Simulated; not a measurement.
The gradient vanishes at this geometry of CH5 (charge -1), reached from a start meant as [CH5]−, here in pieces CH4 + H (point group C3v).

```xyz
6

C     -0.0005     0.0000    -0.4488
H      0.0029     0.0000     2.7273
H      0.0024     0.0000    -1.5486
H      1.0126     0.0000    -0.0499
H     -0.5087     0.8785    -0.0544
H     -0.5087    -0.8785    -0.0544
```
Charge -1, spin multiplicity 1.

**Question.** Is this stationary point a minimum or a saddle point for B3LYP (VWN5)-D3(BJ)/def2-TZVPD, restricted as run? Give the evidence from the Hessian.

**Answer.** Saddle of order 2, 133i, 131i cm⁻¹. Modes (cm⁻¹): 133i, 131i, 317, 1306, 1306, 1307, 1516, 1516, 2956, 3089, 3136, 3136. The lowest imaginary mode moves mainly H4, H2, H3, H5, H6. Stepping along the imaginary modes and relaxing lowers the energy by 3.04 kcal/mol: the bonds are kept (pieces CH4 + H), in a shape that is tetrahedral (that point against this one: another conformation or arrangement), and the point group is then C3v (minimum). The finite-difference Hessian keeps the D3 coordination weights fixed. Which piece holds the charge is not read from the run.
